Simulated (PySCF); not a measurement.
Structure problem from calculated spectra and properties.

Elements present: C, Ga, H and O. Monoisotopic mass: 144.0066 u.

| Property | Result |
| --- | --- |
| Couplings | largest of the computed one-bond spin–spin couplings (means over like bonds): 13C–1H +132.6 (×9), 13C–13C +40.2 (×3), 17O–13C +21.2 Hz [B3LYP/pcJ-1 (pcSseg-1 on Ga), spin–dipole term left out] |
| UV, strongest line | among the 10 lowest singlet transitions: S5 at 7.29 eV (170 nm, f = 0.096) [TDDFT CAM-B3LYP/def2-SVPD] |
| Rotational structure | rotational constants A, B, C: 4.408, 1.192, 1.181 GHz [PBE0-D3(BJ)/def2-SVP] |
| NMR, other nuclei | isotropic shieldings of nuclei other than C and H, by class: 111 (1 O), 1356 (1 Ga) ppm [GIAO PBE0/pcSseg-1] |
| 13C NMR | chemical shifts (computed TMS as zero) by class: 73.5 (1 C), 35.5 (3 C) ppm [GIAO PBE0/pcSseg-1] |
| UV, first state | lowest singlet excitation: 5.36 eV (231 nm, f = 0.000) [TDDFT CAM-B3LYP/def2-SVPD] |

Electronic properties: PySCF, gas phase, density fitting. Levels stand in brackets. One conformer (not necessarily the lowest) at the PBE0-D3(BJ)/def2-SVP geometry, without solvent, vibrations or thermal averaging. Relativistic effects, spin–orbit coupling among them, are left out although an element past zinc is present. NMR values are class means; diastereotopic atoms form classes of their own.

Problem. Which formula fits the mass and the elements?

Solution. C4H11GaO (calculated 144.0066). No other formula that holds each of these elements comes within 0.0003 u with a fitting electron parity and a possible valence count.

Problem. Propose a structure and show how it fits.

Solution. Numbering: `[CH3:1][C:2]([CH3:3])([CH3:4])[O:5][GaH2:6]`. 4 carbons fall into 2 classes; from least to most shielded: sp3 carbon bound to oxygen [C2] (73.5 ppm), methyl carbon [C1/C3/C4] (35.5 ppm, 3 C). The other shieldings belong to: 111 ppm, oxygen bonded to C and Ga [O5]; 1356 ppm, gallium bonded to O and 2 H [Ga6]. The couplings run between: +132.6 Hz, methyl carbon [C1] and its hydrogen (with 8 like pairs); +40.2 Hz, methyl carbon [C1] and sp3 carbon bound to oxygen [C2] (with 2 like pairs); +21.2 Hz, oxygen bonded to C and Ga [O5] and sp3 carbon bound to oxygen [C2]. By its constants the optimised geometry is a nearly prolate symmetric top. Structure: `CC(C)(C)[O][GaH2]`. Computed isomers that give other values at the same levels: `[GaH3-][O+]1CCCC1` (lowest singlet excitation: 6.56 eV (189 nm, f = 0.006)); `C=CC[O+](C)[GaH3-]` (lowest singlet excitation: 6.42 eV (193 nm, f = 0.001)); `[H][Ga]([H])([H])<-[O]1CCCC1` (rotational constant A: 4.866 GHz; this holds for the one conformer computed). The assignments are read from this structure; whether some other isomer fits the data as well wasn't checked.

The values belong to the conformer `[CH3:1][C:2]([CH3:3])([CH3:4])[O:5][GaH2:6]`: C1–C2–O5–Ga6 -122°.

Run times: 7 timed runs behind this (inputs of 17 atoms) took 26 s to 6.5 min of wall time each (median 3.3 min), on one thread of Intel Xeon 6975P-C or Intel Xeon at 2.5 GHz (where recorded). Of these: PBE0/pcSseg-1 NMR shielding, 26 s; PBE0-D3(BJ)/def2-SVP geometry optimisation (2 runs), 82 s to 3.3 min each; TDDFT CAM-B3LYP/def2-SVPD (3 runs), 4.1 to 6.5 min each. Each time covers all that its run computed. Some hosts were shared with other jobs, which can slow a run.
